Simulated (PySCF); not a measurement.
Members of the series CXY, Y = silyl; each row names its spin state. Isolated molecules, 0 K electronic values unless said otherwise. One relaxed conformer stands for each flexible species; it need not be the lowest. Strings in code marks are SMILES.

The dipole moment from two functionals at the same geometries (PBE0-D3(BJ)/def2-TZVP), both in PySCF: PBE-D3(BJ)/def2-TZVP and PBE0-D3(BJ)/def2-TZVP. 

| species | PBE-D3(BJ)/def2-TZVP (D) | PBE0-D3(BJ)/def2-TZVP (D) |
|---|---|---|
| X = cyano, multiplicity 3 (`[C](C#N)[SiH3]` (lower triplet)) | 3.41 | 3.40 |
| X = ethynyl, multiplicity 3 (`C#C[C][SiH3]` (lower triplet)) | 0.59 | 0.65 |
| X = isocyano, multiplicity 3 (`[C]([N+]#[C-])[SiH3]` (lower triplet)) | 3.54 | 3.42 |

Over these rows, drawn at random from the members with no instability flagged (it was tested for open shells, ions and some series alone), PBE minus PBE0-D3(BJ): mean +0.02 D, from -0.06 D to +0.12 D.
